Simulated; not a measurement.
All-electron atom: Ru I in [Ar] 3d10 4s2 4p5 4d7 5s1 5p1 (not the ground configuration). Calculated with a radial shooting solver on a logarithmic mesh with Libxc functionals: scalar-relativistic Kohn-Sham, RPBE, spin-polarised, spherical densities, finite nucleus; open shells are filled with parallel spins first (spin-orbit coupling, left out, can overturn this in heavy ions); Fermi nuclear charge, rms radius 4.4809 fm.

Local quantities along the radius. ELF = 1/(1 + alpha^2) is the electron localisation function; alpha = (tau - tau_W)/tau_unif compares the Pauli kinetic energy density with that of the uniform gas (summed over spins); s = |grad rho|/(2 (3 pi^2)^(1/3) rho^(4/3)) is the reduced gradient; -r V(r) is the screened charge that the Kohn-Sham potential of spin up presents (atomic units). tau is taken from the large components.

r (bohr),ELF,alpha,s,-r V(r)
0.002078,1.000,0.02243,0.5575,43.61
0.002419,0.999,0.02301,0.5370,43.54
0.002794,0.999,0.02378,0.5214,43.46
0.003253,0.999,0.02487,0.5087,43.36
0.003787,0.999,0.02633,0.4997,43.25
0.004409,0.999,0.02824,0.4941,43.12
0.005091,0.999,0.03058,0.4918,42.97
0.005927,0.999,0.03381,0.4927,42.80
0.0069,0.999,0.03809,0.4970,42.59
0.008033,0.998,0.04382,0.5050,42.36
0.009277,0.997,0.05117,0.5160,42.10
0.0108,0.996,0.06190,0.5318,41.80
0.01257,0.994,0.07722,0.5522,41.44
0.01464,0.990,0.09973,0.5777,41.04
0.0169,0.983,0.1316,0.6066,40.61
0.01968,0.967,0.1836,0.6418,40.09
0.02291,0.934,0.2667,0.6799,39.51
0.02667,0.861,0.4011,0.7157,38.86
0.0308,0.735,0.5999,0.7372,38.16
0.03586,0.552,0.9013,0.7285,37.35
0.04174,0.390,1.250,0.6650,36.44
0.0486,0.313,1.482,0.5431,35.44
0.05612,0.328,1.433,0.4102,34.42
0.06534,0.430,1.152,0.3117,33.26
0.07606,0.582,0.8466,0.2849,32.01
0.08855,0.708,0.6425,0.3170,30.64
0.1023,0.763,0.5567,0.3802,29.25
0.119,0.750,0.5778,0.4628,27.68
0.1386,0.643,0.7454,0.5384,26.01
0.1613,0.450,1.106,0.5584,24.26
0.1863,0.311,1.489,0.4701,22.53
0.2169,0.315,1.474,0.3033,20.70
0.2525,0.471,1.060,0.2133,18.89
0.294,0.661,0.7169,0.2438,17.06
0.3395,0.758,0.5652,0.3379,15.35
0.3953,0.771,0.5457,0.4757,13.62
0.4601,0.679,0.6873,0.6416,11.98
0.5357,0.432,1.147,0.7834,10.44
0.6186,0.214,1.915,0.7315,9.053
0.7202,0.215,1.910,0.4300,7.795
0.8384,0.460,1.084,0.2759,6.717
0.9761,0.686,0.6772,0.3388,5.640
1.127,0.728,0.6115,0.4665,4.685
1.312,0.666,0.7076,0.6182,3.787
1.528,0.536,0.9309,0.7698,3.028
1.779,0.390,1.252,0.9007,2.412
2.054,0.297,1.537,0.9833,1.956
2.391,0.272,1.638,1.029,1.595
2.784,0.308,1.499,1.075,1.332
3.241,0.377,1.287,1.178,1.129
3.743,0.427,1.159,1.362,0.9599
4.357,0.424,1.165,1.665,0.7837
5.072,0.353,1.354,2.088,0.6221
5.905,0.243,1.767,2.655,0.5069
6.819,0.145,2.428,3.392,0.4613
7.939,0.073,3.566,4.616,0.4801
9.242,0.029,5.744,6.977,0.4547
10.76,0.008,10.83,11.54,0.3272
12.43,0.002,23.38,19.95,0.2199
14.47,0.000,64.01,38.64,0.1319

On this mesh the ELF has minima near r = 0.049, 0.19, 0.62, 2.4 bohr, which separate the shells, and maxima near 0.10 (0.76), 0.40 (0.77), 1.1 (0.73), 3.7 (0.43).

Self-consistent cycle (total energy in hartree, residual of the potential): 1: -4529.120513, 2e+00; 2: -4529.248826, 2e+00; 3: -4529.358700, 1e-01; 4: -4529.361791, 2e-02; 5: -4529.361170, 3e-03; 6: -4529.361088, 4e-03; 7: -4529.361085, 3e-04; 8: -4529.361085, 1e-04; 9: -4529.361085, 7e-05; 10: -4529.361085, 4e-05; 11: -4529.361085, 5e-06; 12: -4529.361085, 3e-07; 13: -4529.361085, 6e-08; 14: -4529.361085, 3e-08; 15: -4529.361085, 9e-09; 16: -4529.361085, 4e-09.

Time and hardware: the calculation behind this needed 0.3 s of wall time on one thread (processor not recorded).
